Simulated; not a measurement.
`[NH2][In]([Cl])[Cl]` + CH₃NH₂ → `C[NH][In]([Cl])[Cl]` + NH₃  (ligand exchange at the In–N bond)

Isolated molecules relaxed with PBE0-D4/def2-TZVP; ΔE leaves out vibrations. CCSD(T)/CBS adds triple-zeta CCSD(T) − MP2 to the extrapolated MP2 energy (def2 sets, frozen cores). This one scheme is used for every species. DFT in def2-TZVPP. HSE06 is defined as in plane-wave codes. def2 core potentials past Kr. For In outer-core shells are correlated without core-valence functions, which leaves a few kJ/mol of doubt a bond. Each species was taken in one conformer, which may not be the lowest.

`[NH2][In]([Cl])[Cl]`:

```xyz
6

N     1.102   -0.597   -0.101
In   -0.695    0.246    0.141
Cl   -2.465   -0.278   -1.244
Cl   -1.150    1.607    1.949
H     1.881   -0.093    0.298
H     1.328   -0.884   -1.043
```

CH₃NH₂:

Z-matrix (Å, degrees):
```
C
N 1 1.453
H 1 1.092 2 109.4
H 1 1.100 2 115.4 3 -121.6
H 1 1.092 2 109.4 3 116.8
H 2 1.012 1 110.6 3 62.6
H 2 1.012 1 110.6 3 -179.3
```

`C[NH][In]([Cl])[Cl]`:

Z-matrix (Å, degrees):
```
C
N 1 1.449
H 1 1.097 2 113.4
H 1 1.096 2 110.7 3 -121.5
H 1 1.092 2 110.2 3 120.4
In 2 1.987 1 124.9 3 -96.4
H 2 1.008 1 113.8 3 59.1
Cl 6 2.307 2 122.3 1 170.0
Cl 6 2.311 2 119.3 1 -15.6
```

NH₃:

Z-matrix (Å, degrees):
```
N
H 1 1.013
H 1 1.013 2 107.1
H 1 1.013 2 107.1 3 -114.5
```

Is it downhill or uphill in electronic energy at CCSD(T)/CBS, and by how much? (Best estimate.)

Computed: Nearly level: ΔE = -1.9 kJ/mol.

What do these levels give: r2SCANh-D4, HSE06-D4, BLYP, PBE0, CAM-B3LYP, MP2/def2-SVP, CCSD/def2-SVP, CCSD(T)/def2-SVP, CCSD/def2-TZVPP, HF/def2-QZVPP, MP2/CBS(def2), CCSD/CBS(def2)? (An estimate is asked.)

The calculation gave: r2SCANh-D4 1.4, HSE06-D4 1.4, BLYP 4.7, PBE0 3.9, CAM-B3LYP 3.9, MP2/def2-SVP -2.5, CCSD/def2-SVP -1.1, CCSD(T)/def2-SVP -2.1, CCSD/def2-TZVPP 0.4, HF/def2-QZVPP 7.0, MP2/CBS(def2) -3.4, CCSD/CBS(def2) -0.6 kJ/mol.

Largest T1 diagnostic among the species: 0.013.

The D4 term adds −4.4 kJ/mol with B3LYP and −2.6 kJ/mol with PBE0; it sums over pairs of atoms, weighted by their polarisabilities, and B3LYP, whose exchange is more repulsive, gets the larger term. In def2-TZVPP, CCSD(T) changes the Hartree–Fock value by −8.2 kJ/mol (the triples alone add −1.3 kJ/mol) and MP2 changes it by −9.8 kJ/mol. Leaving LDA and LC-ωPBE aside and taking each functional with its dispersion term where it has one, the values, not all of them listed here, spread over 2.5 kJ/mol, from BLYP-D4 to B2PLYP. LDA lies −4.2 kJ/mol from PBE without D4.

B3LYP here is the variant with VWN-RPA as its local correlation; programs differ in this.

Wall-clock times of runs on species here (4 to 9 atoms): BLYP-D4/def2-TZVPP single point (4 runs), 0.46 to 3.3 s each on 2 to 4 threads; PBE0-D4/def2-TZVPP single point (4 runs), 0.46 to 4.7 s each on 2 to 4 threads; r2SCANh-D4/def2-TZVPP single point (4 runs), 1.2 to 9.5 s each on 2 to 4 threads; CCSD(T)/def2-QZVPP single point, 10 s on 2 threads; PBE0-D4/def2-TZVP relaxation (4 runs), 2.4 to 43 s each on 2 to 4 threads; PBE0-D4/def2-TZVP vibrational analysis (4 runs), 7.5 s to 2.7 min each on 2 to 4 threads. They ran on AMD EPYC 7R13 or Arm Neoverse V2 (where recorded). Some hosts were shared, so the times are rough. The program was a development build.
